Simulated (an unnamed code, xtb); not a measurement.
C6H6FNS: 5 structures ranked

5 gas-phase structures of C6H6FNS, from a drawn sample of its isomers (lower ones may exist). Each was relaxed with GFN2-xTB; where two conformers were screened, the lower at r2SCAN-D4/def2-SVP is listed:

A. `N#C[C@@H]1S[C@]2(F)C[C@H]1C2`, a singlet
B. `CSc1ccc(F)cn1`, a singlet
C. `C=C(C)c1scnc1F`, a singlet
D. `N#CC1=CCC[C@H](F)S1`, a singlet
E. `C=C[C@H](F)c1nccs1`, a singlet

Q: Which do you expect lowest at r2SCAN-D4/def2-SVP, and how would the others follow?

A: Calculated order at r2SCAN-D4/def2-SVP: B (0.0), C (50.8), D (85.8), E (89.3), A (154.4) kJ/mol. Less than 1 kcal/mol parts D and E, so the order within that pair means little.

Energies above the lowest of each column, in kJ/mol; the last columns are at PBE0-D3(BJ)/def2-SVP geometries and were run for some of them only (a dash: not run or not comparable):

```tsv
structure	GFN2-xTB	HF/STO-3G	r2SCAN-D4/def2-SVP	PBE0-D3(BJ)/def2-SVP	CCSD(T)/def2-SVP + ΔMP2/def2-TZVPP
B	0.0	4.4	0.0	0.0	0.0
C	42.4	89.3	50.8	54.8	38.4
D	119.2	3.4	85.8	82.6	39.3
E	85.6	140.2	89.3	–	–
A	125.2	0.0	154.4	–	–
```

CCSD(T)/def2-SVP + ΔMP2/def2-TZVPP puts B lowest of those it was run on; HF/STO-3G picks A. Some further structures that were screened fall inside this span and aren't listed. Flexible structures stand in one conformer each, not always the lowest. Frequencies (GFN2-xTB) were run for B, C, D alone. ΔMP2 is the change of the MP2 energy from the smaller to the larger basis.

Over these structures GFN2-xTB departs from r2SCAN-D4/def2-SVP by 14.6 kJ/mol on average once a common shift is removed. The r2SCAN-D4/def2-SVP energy: about 2.7 s on a shared host (unnamed code, xtb 6.7.1).

Hardware used for the timed runs behind this: 4 threads of Arm Neoverse V1. The machines were shared, and the unnamed code was a development build.
